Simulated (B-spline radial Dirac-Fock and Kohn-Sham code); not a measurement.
# X-ray emission lines of Ds³⁵⁺

System: the Ds³⁵⁺ ion, 1s2 2s2 2p6 3s2 3p6 3d10 4s2 4p6 4d10 4f14 5s2 5p6 5d7 (predicted ground configuration).

Input file task.json (cfg lists n, l and occupation; rrms is the nuclear radius in fm):

```json
{"items": [{
  "Z": 110,
  "q": 35,
  "cfg": [[1, 0, 2], [2, 0, 2], [2, 1, 6], [3, 0, 2], [3, 1, 6], [3, 2, 10], [4, 0, 2], [4, 1, 6], [4, 2, 10], [4, 3, 14], [5, 0, 2], [5, 1, 6], [5, 2, 7]],
  "A": 282,
  "rrms": 6.0522,
  "do": ["binding"]
}]}
```

Command: `python xray_run.py task.json out`

Level of theory: multi-electron Dirac-Fock with separately optimised hole states, Breit and Lamb-shift corrections added in first order; a radial finite-basis atomic code. A line energy is the difference of two single-hole energies; the list is a selection of electric-dipole transitions between resolved j subshells. Correlation and solid-state effects are left out.

| line | energy (eV) | wavelength (Å) |
| --- | --- | --- |
| K-O3 | 181406.1 | 0.068346 |
| K-O2 | 181191.1 | 0.068427 |
| Kβ2' | 179814.9 | 0.068951 |
| Kβ2'' | 179137.7 | 0.069212 |
| Kβ1 | 174645.7 | 0.070992 |
| Kβ3 | 172300.5 | 0.071958 |
| Kα1 | 155595.7 | 0.079684 |
| Kα2 | 145940.5 | 0.084955 |
| Lγ4 | 36540.3 | 0.33931 |
| L1-O2 | 36325.4 | 0.34132 |
| L2-O1 | 35136.7 | 0.35286 |
| Lγ3 | 34949.2 | 0.35476 |
| Lγ2 | 34271.9 | 0.36177 |
| Lγ5 | 32955.1 | 0.37622 |
| Lβ3 | 29780.0 | 0.41633 |
| Lβ4 | 27434.8 | 0.45192 |
| Lη | 25856.3 | 0.47951 |
| Lβ7 | 25481.5 | 0.48657 |
| Lβ2 | 24705.1 | 0.50186 |
| Lβ6 | 23299.9 | 0.53212 |
| Lα1 | 20221.5 | 0.61313 |
| Lℓ | 16201.1 | 0.76528 |
| M1-O3 | 9609.3 | 1.2903 |
| M1-O2 | 9394.3 | 1.3198 |
| M2-O1 | 8776.7 | 1.4127 |
| M1-N3 | 8018.1 | 1.5463 |
| M1-N2 | 7340.9 | 1.6890 |
| M2-N1 | 6595.0 | 1.8800 |
| M3-O1 | 6431.5 | 1.9278 |
| Mγ | 5655.1 | 2.1924 |

Values without a named source are computed, but for edge energies of neutral atoms, which are taken from tables.
